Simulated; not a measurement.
A geometry relaxed with CAM-B3LYP-D3(BJ)/def2-TZVPD, charge 0, multiplicity 1:

```xyz
6

O     -1.2134     0.2853    -0.4866
Si     0.2637    -0.2936    -0.1027
I      1.5455     1.3461     1.1864
H     -1.7956     0.6200     0.1990
H      0.9544    -0.5408    -1.3734
H      0.1908    -1.5020     0.7362
```

Question: Write the SMILES and the bond lengths and angles.

Answer: `O[SiH2]I`
Bonded distances (Å): O1–Si2 1.632, O1–H4 0.960, Si2–I3 2.448, Si2–H5 1.467, Si2–H6 1.473. Angles (°): Si2–O1–H4 120.3, O1–Si2–I3 111.1, O1–Si2–H5 106.4, O1–Si2–H6 112.3, I3–Si2–H5 108.8, I3–Si2–H6 106.0, H5–Si2–H6 112.2.
